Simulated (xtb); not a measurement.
xtb input (GFN1-xTB):

```bash
xtb mol.xyz --gfn 1 --sp --chrg 0 --uhf 1
```
mol.xyz:
```
13

C     -2.11899073    -0.17605694    -0.24107760
C     -0.77391354    -0.09433284    -0.08516009
C      0.14048677    -1.16038058     0.12869497
C      1.45477232    -0.64948201     0.23959125
C      1.45115808     0.71157912     0.10826321
C      0.04483036     1.18868065    -0.10885226
H     -2.72602451     0.70525181    -0.39974208
H     -2.62792351    -1.13048039    -0.21126206
H     -0.13724207    -2.20215148     0.19506177
H      2.33485760    -1.25534096     0.40501354
H      2.31282790     1.36027981     0.15079709
H     -0.06777663     1.71787374    -1.06077809
H     -0.27877832     1.88452301     0.67215303
```

End of the output:

```
Writing topology from bond orders to xtbtopo.mol

 dipole moment from electron density (au)
     X       Y       Z
   0.0745   0.2348  -0.0135  total (Debye):    0.627

           -------------------------------------------------
          | TOTAL ENERGY              -16.374172279746 Eh   |
          | GRADIENT NORM               0.011010896643 Eh/α |
          | HOMO-LUMO GAP               2.829180997532 eV   |
           -------------------------------------------------

------------------------------------------------------------------------
------------------------------------------------------------------------
 total:
 SCF:
```
